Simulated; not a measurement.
The numbers below are computed, except where a source is named.
At30+, 55 electrons, occupied as [Kr] 4d10 4f9 (the NIST ground configuration). Code: a radial shooting solver on a logarithmic mesh with Libxc functionals. Model: Dirac Kohn-Sham, BLYP, spin-unpolarised, spherical densities, finite nucleus; open shells fill j = l - 1/2 first; Fermi nuclear charge, rms radius 5.5391 fm.

Normalised radial functions P(r) = r R(r) (large component), r in bohr:

```
   r/bohr * 4s1/2, o 4d3/2, + 4f7/2 (the largest magnitude, 2, reaches the edge; | marks zero, & curves that meet)
0.0006681                             & *
0.0009653                             &  *
 0.001384                             &   *
 0.001999                             &    *
 0.002888                             &     *
  0.00414                             &      *
 0.005981                             &      *
 0.008642                             &      *
  0.01239                             &   *
   0.0179                             &o
  0.02565                       *     +  o
  0.03706                  *          +    o
  0.05355                    *        |+        o
  0.07676                             | *+          o
   0.1109                             |      +      o*
    0.159                             |    o     * +
   0.2297                o*           |                    +
   0.3318  *  o                       |                      +
   0.4756          o*                 |                +
   0.6872                      o *    |       +
   0.9929                            o* +
```

4s1/2: eigenvalue -1906.2 eV, 3 radial nodes at r = 0.0177, 0.0726, 0.194 bohr, <r> = 0.354 bohr, 90 % of the charge inside 0.506 bohr. 4d3/2: eigenvalue -1402.6 eV, 1 radial node at r = 0.178 bohr, <r> = 0.379 bohr, 90 % of the charge inside 0.557 bohr. 4f7/2: eigenvalue -1088.8 eV, 0 radial nodes, <r> = 0.373 bohr, 90 % of the charge inside 0.568 bohr.

The run behind this took 0.12 s (wall time) on one thread (processor not recorded).
